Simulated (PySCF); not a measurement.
Input of a run (PBE0-D3(BJ)/def2-SVP geometry optimisation, gas phase, def2 core potentials past Kr (PySCF 2.14.0)), started from GFN2-xTB:
```
{"job": {"xc": "PBE0", "basis": "def2-SVP", "d3": "d3bj", "grid": 1, "maxiter": 40, "shake": 0.03, "kind": "geom"}, "charge": 0, "multiplicity": 1}
Zr     0.142570    -0.215790    -1.260900
C      0.543470    -0.941960     0.834910
Cl     1.313310    -2.301950     0.110500
C     -0.756440    -0.814090     0.825580
C     -1.165250     0.538970     0.870890
C      0.041190     1.300780     0.889650
C      1.159340     0.367210     0.826440
H     -1.505800    -1.633120     0.893790
H     -2.147510     0.998720     1.106090
H      0.132860     2.348400     1.067310
H      2.162700     0.592430     0.918600
Cl     2.100680    -0.077050    -2.335250
Cl    -1.000290     1.632330    -2.395940
Cl    -1.040260    -1.838700    -2.308450
```

Output (energies in Eh, forces in Eh/bohr):
```
step   0  E = -2079.47958986  max force = 0.148293
step   1  E = -2079.51754730  max force = 0.024979
step   2  E = -2079.52307558  max force = 0.012167
step   3  E = -2079.52967390  max force = 0.021266
step   4  E = -2079.53285730  max force = 0.022881
step   5  E = -2079.53605071  max force = 0.013672
step   6  E = -2079.53756714  max force = 0.004219
step   7  E = -2079.53834335  max force = 0.008133
step   8  E = -2079.53854198  max force = 0.005367
step   9  E = -2079.53859648  max force = 0.001018
step  10  E = -2079.53861176  max force = 0.002139
step  11  E = -2079.53861535  max force = 0.002623
step  12  E = -2079.53863244  max force = 0.001344
step  13  E = -2079.53864712  max force = 0.000687
step  14  E = -2079.53865038  max force = 0.000688
step  15  E = -2079.53865477  max force = 0.000455
step  16  E = -2079.53865796  max force = 0.000194
optimisation converged
```

**Question.** Summarise the run.

**Answer.** The energy falls by 155.1 kJ/mol over 17 energy and gradient evaluations, the largest force component goes from 0.1483 to 1.9e-04 Eh/bohr, and the atoms move by 0.272 Å rms after alignment. The bond that changes most is Zr1–C2 (ends: zirconium bonded to 5 C and 3 Cl; carbon bonded to 2 C, Cl and Zr), which lengthens by 0.252 Å. Bonds longer at the end by more than 0.005 Å: 8 of 18; shorter: 9. Among the angles that change most is Zr1–C2–Cl3, from 86.7° to 118.1°. Among the dihedrals that turn most is Cl3–C2–C7–H11, from -37° to -1°. The energy never rose by more than 1e-6 Eh on the way. The first step brought 64 % of the lowering.

**Question.** What are the final bond lengths?

**Answer.** Zr1–C2 2.506 Å, Zr1–C4 2.505 Å, Zr1–C5 2.487 Å, Zr1–C6 2.487 Å, Zr1–C7 2.504 Å, Zr1–Cl12 2.352 Å, Zr1–Cl13 2.349 Å, Zr1–Cl14 2.350 Å, C2–Cl3 1.713 Å, C2–C4 1.416 Å, C2–C7 1.417 Å, C4–C5 1.416 Å, C4–H8 1.088 Å, C5–C6 1.416 Å, C5–H9 1.089 Å, C6–C7 1.416 Å, C6–H10 1.090 Å, C7–H11 1.088 Å. Numbering counts from 1 in the input's order; the species is Zr(C5H4Cl)Cl3, `Cl[c-]12->[Zr+]345([Cl])([Cl])([Cl])<-[cH]([cH]->3[cH]->41)[cH]->52`.

The run used 193 basis functions and 122 SCF cycles in all.

No frequency check.

The PBE0-D3(BJ)/def2-SVP geometry optimisation behind this (14 atoms in its input) took 20 min (wall time) on one thread of Intel Xeon at 2.5 GHz, with a peak memory of 1.1 GiB. The host was shared, so the time is rough.
